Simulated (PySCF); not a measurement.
Intended: arsenic atom (As), quartet, CASSCF(3,5)/def2-SVP (PySCF).

Here is a job for PySCF.
```python
from pyscf import gto, scf, mcscf
import numpy

mol = gto.M(
    atom='''
As    0.00000000    0.00000000    0.00000000
''',
    basis='def2-svp',
    spin=3,
    verbose=4,
)

mf = scf.ROHF(mol)
mf.kernel()
mc = mcscf.CASSCF(mf, 3, 5)
mc.fix_spin_(ss=3.75)
mc.kernel()
occ = numpy.linalg.eigvalsh(mc.fcisolver.make_rdm1(mc.ci, mc.ncas, mc.nelecas))[::-1]
ss = mc.fcisolver.spin_square(mc.ci, mc.ncas, mc.nelecas)[0]
print('natural occupations', occ.round(4), ' <S^2>', round(ss, 4))
```

What the program printed (banner, timings and long lists left out):

```
number of NR pGTOs = 74
number of NR cGTOs = 32
basis = def2-svp
ecp = {}

******** <class 'pyscf.scf.rohf.ROHF'> ********
method = ROHF
initial guess = minao
damping factor = 0
level_shift factor = 0
DIIS = <class 'pyscf.scf.diis.CDIIS'>
diis_start_cycle = 1
diis_space = 8
diis_damp = 0
SCF conv_tol = 1e-09
SCF conv_tol_grad = None
SCF max_cycles = 50
direct_scf = True
direct_scf_tol = 1e-13
num. doubly occ = 15  num. singly occ = 3
Set gradient conv threshold to 3.16228e-05
init E= -2232.81396677706
  HOMO = -0.160059491391974  LUMO = 0.320649349809629  gap/eV = 13.08075
cycle= 1 E= -2233.90937532172  delta_E= -1.1  |g|= 0.0763  |ddm|= 0.939
  HOMO = -0.169140148571564  LUMO = 0.316546127496522  gap/eV = 13.21620
cycle= 2 E= -2233.91584161059  delta_E= -0.00647  |g|= 0.0435  |ddm|= 0.21
  HOMO = -0.152930416165102  LUMO = 0.327502188396197  gap/eV = 13.07324
cycle= 3 E= -2233.91608658369  delta_E= -0.000245  |g|= 0.00806  |ddm|= 0.0379
  HOMO = -0.148113144670575  LUMO = 0.331021486104898  gap/eV = 13.03792
cycle= 4 E= -2233.91611096939  delta_E= -2.44e-05  |g|= 0.00161  |ddm|= 0.0173
  HOMO = -0.148388799332546  LUMO = 0.331153122584196  gap/eV = 13.04900
cycle= 5 E= -2233.91611277103  delta_E= -1.8e-06  |g|= 0.000116  |ddm|= 0.00628
  HOMO = -0.14844119062668  LUMO = 0.331132870681024  gap/eV = 13.04987
cycle= 6 E= -2233.91611277635  delta_E= -5.32e-09  |g|= 2.45e-06  |ddm|= 0.000316
  HOMO = -0.148442060246649  LUMO = 0.331133096521053  gap/eV = 13.04990
cycle= 7 E= -2233.91611277635  delta_E= -2.27e-12  |g|= 6.7e-08  |ddm|= 6.34e-06
  HOMO = -0.148442093146763  LUMO = 0.331133063336796  gap/eV = 13.04990
Extra cycle  E= -2233.91611277635  delta_E= 1.36e-12  |g|= 1.43e-08  |ddm|= 3.9e-08
converged SCF energy = -2233.91611277635
Traceback (most recent call last):
  File "input.py", line 17, in <module>
    mc.kernel()
  File "site-packages/pyscf/mcscf/mc1step.py", line 870, in kernel
  File "site-packages/pyscf/mcscf/casci.py", line 880, in check_sanity
AssertionError
```

### Question
Find the mistake and give the fix.

### Answer
The numbers of orbitals and electrons are swapped; PySCF takes orbitals first. The run stops with an error: `AssertionError`. Mend: CASSCF(mf, 5, 3).
```diff
 mf.kernel()
-mc = mcscf.CASSCF(mf, 3, 5)
+mc = mcscf.CASSCF(mf, 5, 3)
 mc.fix_spin_(ss=3.75)
```
The mended run converges to -2233.91611 Eh, which is the ROHF energy again: from the default starting orbitals the two extra active orbitals stay empty (natural occupations 1, 1, 1, 0, 0), so this run recovers no correlation.
